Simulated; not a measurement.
Neutral vanadium, configuration [Ar] 3d3 4d2 (not the ground configuration).

Calculated with a radial shooting solver on a logarithmic mesh with Libxc functionals: non-relativistic Kohn-Sham, TASK exchange with Perdew-Wang LDA correlation, spin-polarised, spherical densities, point nucleus; open shells are filled with parallel spins first; meta-GGA in the generalised Kohn-Sham scheme.

Energy parts (hartree):
part                       energy
total                  -942.93739
kinetic                 941.67363
electron-nucleus      -2229.63659
Hartree                 389.58899
exchange-correlation    -44.56341

Orbitals (lengths in bohr, moments of r in powers of bohr):
| orbital | occ. | eigenvalue (hartree) | <r> | <r^2> |
|---|---|---|---|---|
| 1s up | 1 | -196.8150 | 0.06718 | 0.006059 |
| 1s down | 1 | -196.8173 | 0.06718 | 0.006059 |
| 2s up | 1 | -22.50316 | 0.3114 | 0.1147 |
| 2s down | 1 | -22.43588 | 0.3106 | 0.1140 |
| 2p up | 3 | -19.00773 | 0.2754 | 0.09348 |
| 2p down | 3 | -18.96005 | 0.2745 | 0.09281 |
| 3s up | 1 | -3.00944 | 0.9625 | 1.069 |
| 3s down | 1 | -2.84487 | 0.9648 | 1.074 |
| 3p up | 3 | -2.03686 | 1.021 | 1.225 |
| 3p down | 3 | -1.87290 | 1.023 | 1.229 |
| 3d up | 3 | -0.50544 | 1.262 | 2.019 |
| 4d up | 2 | -0.04086 | 7.357 | 60.57 |

The highest occupied level is 4d up at -1.112 eV. Spin moment in Bohr magnetons: 5. Summed over all electrons, <r^2> = 137.5 bohr^2, which gives a Langevin (diamagnetic) susceptibility term of -109 x 10^-6 cm^3/mol. The density falls to 0.001 e/bohr^3 at r = 3.33 bohr.

Empty levels of this run are not shown, since the potential may be unsettled where no density lies.

Timing: the run behind this took 0.19 s of wall time on one thread (processor not recorded).
